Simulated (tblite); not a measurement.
Input of a run (GFN2-xTB geometry optimisation, gas phase (tblite 0.8.0)), started from a force field or distance geometry:
```
{"job": {"kind": "relax", "xc": "GFN2-xTB", "basis": "xTB"}, "charge": 0, "multiplicity": 1}
C     -2.452500     0.226100    -0.447600
C     -1.552800    -0.393700     0.306900
C     -1.613000    -1.899100     0.494900
C     -0.489700     0.286100     1.082900
C      0.281300     1.305900     0.516900
C      0.303000     2.560400     0.106000
C      1.037700     0.124300     0.645400
O      1.291800    -0.796600    -0.431300
Si     2.689200    -0.601600    -1.310200
F      3.911100    -0.549200    -0.279600
H     -2.457500     1.305700    -0.566400
H     -3.239200    -0.320200    -0.974100
H     -0.748800    -2.382200     0.069900
H     -2.503800    -2.325200     0.007900
H     -1.674200    -2.141400     1.557700
H     -0.688700     0.371600     2.166100
H      1.206400     2.996700    -0.316100
H     -0.572400     3.184300     0.194200
H      1.749600     0.119400     1.478300
H      2.877800    -1.737400    -2.235700
H      2.636000     0.683200    -2.066500
```

Output (eV, eV/Å):
```
step      E/eV     max force
  0    -847.31842    4.770
  1    -847.46744    5.066
  2    -847.65443    0.940
  3    -847.70329    0.413
  4    -847.73158    0.372
  5    -847.74881    0.346
  6    -847.76594    0.345
  7    -847.78617    0.382
  8    -847.80228    0.322
  9    -847.81281    0.194
 10    -847.82113    0.243
 11    -847.82763    0.254
 12    -847.83184    0.187
 13    -847.83512    0.142
 14    -847.83829    0.159
 15    -847.84124    0.133
 16    -847.84334    0.128
 17    -847.84479    0.107
 18    -847.84612    0.110
 19    -847.84748    0.094
 20    -847.84885    0.107
 21    -847.85020    0.116
 22    -847.85143    0.091
 23    -847.85241    0.070
 24    -847.85314    0.060
 25    -847.85377    0.070
 26    -847.85443    0.084
 27    -847.85511    0.071
 28    -847.85569    0.061
 29    -847.85617    0.055
 30    -847.85665    0.067
 31    -847.85715    0.079
 32    -847.85763    0.060
 33    -847.85802    0.040
 34    -847.85834    0.040
 35    -847.85873    0.053
 36    -847.85928    0.060
 37    -847.86001    0.060
 38    -847.86085    0.071
 39    -847.86174    0.074
 40    -847.86266    0.093
 41    -847.86364    0.090
 42    -847.86470    0.081
 43    -847.86579    0.091
 44    -847.86689    0.082
 45    -847.86792    0.072
 46    -847.86871    0.053
 47    -847.86927    0.045
 48    -847.86969    0.041
 49    -847.87006    0.042
 50    -847.87043    0.045
 51    -847.87083    0.046
 52    -847.87125    0.038
 53    -847.87164    0.040
 54    -847.87195    0.035
 55    -847.87218    0.038
 56    -847.87238    0.032
 57    -847.87256    0.035
 58    -847.87272    0.036
 59    -847.87290    0.033
 60    -847.87311    0.031
 61    -847.87333    0.038
 62    -847.87352    0.038
 63    -847.87374    0.037
 64    -847.87403    0.038
 65    -847.87443    0.046
 66    -847.87490    0.047
 67    -847.87532    0.045
 68    -847.87565    0.037
 69    -847.87594    0.038
 70    -847.87622    0.034
 71    -847.87648    0.035
 72    -847.87673    0.033
 73    -847.87696    0.034
 74    -847.87720    0.033
 75    -847.87743    0.034
 76    -847.87767    0.040
 77    -847.87792    0.031
 78    -847.87816    0.038
 79    -847.87835    0.027
 80    -847.87852    0.030
 81    -847.87867    0.037
 82    -847.87887    0.032
 83    -847.87907    0.025
 84    -847.87923    0.024
 85    -847.87935    0.023
 86    -847.87947    0.023
 87    -847.87960    0.025
 88    -847.87973    0.029
 89    -847.87985    0.025
 90    -847.87997    0.024
 91    -847.88011    0.026
 92    -847.88025    0.037
 93    -847.88043    0.040
 94    -847.88064    0.038
 95    -847.88088    0.045
 96    -847.88118    0.046
 97    -847.88153    0.056
 98    -847.88211    0.062
 99    -847.88269    0.065
100    -847.88353    0.077
101    -847.88424    0.100
102    -847.88466    0.116
103    -847.88560    0.088
104    -847.88626    0.052
105    -847.88694    0.059
106    -847.88760    0.048
107    -847.88830    0.074
108    -847.88927    0.090
109    -847.89021    0.119
110    -847.89144    0.081
111    -847.89276    0.071
112    -847.89375    0.116
113    -847.89462    0.074
114    -847.89565    0.111
115    -847.89700    0.087
116    -847.89853    0.146
117    -847.90001    0.085
118    -847.90116    0.114
119    -847.90217    0.103
120    -847.90335    0.080
121    -847.90572    0.134
122    -847.90913    0.187
123    -847.91243    0.169
124    -847.91490    0.213
125    -847.91802    0.210
126    -847.92140    0.163
127    -847.92653    0.113
128    -847.93110    0.176
129    -847.93530    0.349
130    -847.93893    0.132
131    -847.94229    0.130
132    -847.94418    0.085
133    -847.94595    0.085
134    -847.94798    0.104
135    -847.94985    0.110
136    -847.95237    0.116
137    -847.95560    0.136
138    -847.95906    0.169
139    -847.96328    0.202
140    -847.96724    0.184
141    -847.97117    0.133
142    -847.97376    0.195
143    -847.97655    0.167
144    -847.97830    0.090
145    -847.98004    0.073
146    -847.98095    0.075
147    -847.98305    0.105
148    -847.98484    0.122
149    -847.98612    0.072
150    -847.98720    0.072
151    -847.98832    0.073
152    -847.98959    0.077
153    -847.99045    0.071
154    -847.99099    0.057
155    -847.99134    0.041
156    -847.99159    0.031
157    -847.99181    0.036
158    -847.99205    0.031
159    -847.99230    0.032
160    -847.99255    0.031
161    -847.99277    0.029
162    -847.99296    0.022
163    -847.99313    0.026
164    -847.99330    0.028
165    -847.99347    0.031
166    -847.99363    0.025
167    -847.99374    0.022
168    -847.99383    0.019
169    -847.99389    0.018
170    -847.99397    0.020
171    -847.99405    0.021
172    -847.99415    0.022
173    -847.99427    0.029
174    -847.99444    0.037
175    -847.99470    0.041
176    -847.99504    0.037
177    -847.99541    0.035
178    -847.99571    0.029
179    -847.99593    0.031
180    -847.99617    0.035
181    -847.99650    0.045
182    -847.99703    0.073
183    -847.99779    0.091
184    -847.99873    0.083
185    -847.99966    0.051
186    -848.00030    0.036
187    -848.00052    0.086
188    -848.00083    0.057
189    -848.00094    0.028
190    -848.00103    0.015
191    -848.00107    0.013
192    -848.00110    0.012
193    -848.00112    0.010
```

Summarise the run.

The energy falls by 65.9 kJ/mol over 193 L-BFGS steps, the largest force on an atom goes from 4.77 to 0.010 eV/Å, and the atoms move by 0.915 Å rms after alignment. The bond that changes most is C4–C5 (allylic carbon to fully substituted alkene carbon), which lengthens by 0.072 Å. Bonds longer at the end by more than 0.005 Å: 3 of 21; shorter: 13. Among the angles that change most is C7–O8–Si9, from 118.0° to 136.4°. Among the dihedrals that turn most is C5–C7–O8–Si9, from 93° to -34°. The energy never rose by more than 1e-5 eV on the way. The first step brought 22 % of the lowering.

What are the final bond lengths?

C1=C2 1.325 Å, C2–C3 1.498 Å, C2–C4 1.486 Å, C4–C5 1.470 Å, C5=C6 1.308 Å, C5–C7 1.468 Å, C7–O8 1.372 Å, O8–Si9 1.607 Å, Si9–F10 1.602 Å, C4–C7 1.535 Å, C1–H11 1.076 Å, C1–H12 1.076 Å, C3–H13 1.090 Å, C3–H14 1.086 Å, C3–H15 1.090 Å, C4–H16 1.086 Å, C6–H17 1.078 Å, C6–H18 1.079 Å, C7–H19 1.088 Å, Si9–H20 1.453 Å, Si9–H21 1.452 Å. Numbering counts from 1 in the input's order; the species is `C=C(C)[C@@H]1C(=C)[C@@H]1O[SiH2]F`.

On one thread, Arm Neoverse N1 (aarch64) (shared host), this took 3.2 s wall.

Its GFN2-xTB frequencies are all real (lowest 54 cm⁻¹). One conformer, not necessarily the lowest. 3 starts were optimised and ended at 0.00, 0.59 and 1.68 kcal/mol (GFN2-xTB); the lowest of these is shown.

These are computed values.
